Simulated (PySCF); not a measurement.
glyoxal (C2H2O2), singlet, at a GFN2-xTB geometry; MP2/6-31G run with PySCF.

This input is right and runs as meant.

PySCF was given this input:
```python
from pyscf import gto, scf, mp

mol = gto.M(
    atom='''
C     0.020264    0.758340    0.007480
C    -0.020264   -0.758340   -0.007480
O     1.039602    1.385374    0.031588
H    -0.979080    1.228412   -0.005972
O    -1.039602   -1.385374   -0.031588
H     0.979080   -1.228412    0.005972
''',
    basis='6-31g',
    charge=0,
    spin=0,
    verbose=4,
)

mf = scf.RHF(mol)
mf.kernel()

pt = mp.MP2(mf)
pt.kernel()
print('E(MP2) = %.10f' % pt.e_tot)
mf.analyze()
```

It converges to -226.90241 Eh.

Edit:
```diff
 mf = scf.RHF(mol)
-mf.kernel()
+mf.kernel
+print('E =', mf.e_tot)
 print('E(MP2) = %.10f' % pt.e_tot)
-mf.analyze()
```

What happens when this is run?

mf.kernel was named but not called. The script prints E = 0, as no SCF has run by then; the correlated step runs the SCF itself and ends at -226.90241 Eh, so the printed SCF energy alone is wrong.

Edit:
```diff
     spin=0,
+    max_memory=4,
 )
```

What does the program do after this edit?

max_memory was typed in GB, but PySCF reads MB. The program accepts it and gives the same energy as the correct input, -226.90241 Eh, so here the slip does no harm.

Edit:
```diff
-pt = mp.MP2(mf)
+pt = mp.MP2(mf, frozen=8)
 pt.kernel()
```

Predict the outcome of the edited job.

frozen was given the number of core electrons, but PySCF counts orbitals, so 8 orbitals are frozen, valence ones among them. The run ends without an error, but with the wrong result: -226.72988 Eh against -226.90241 Eh for the correct input (108.3 kcal/mol). Signs: MP2 correlation energy -0.2561 Eh in place of -0.4287 Eh.
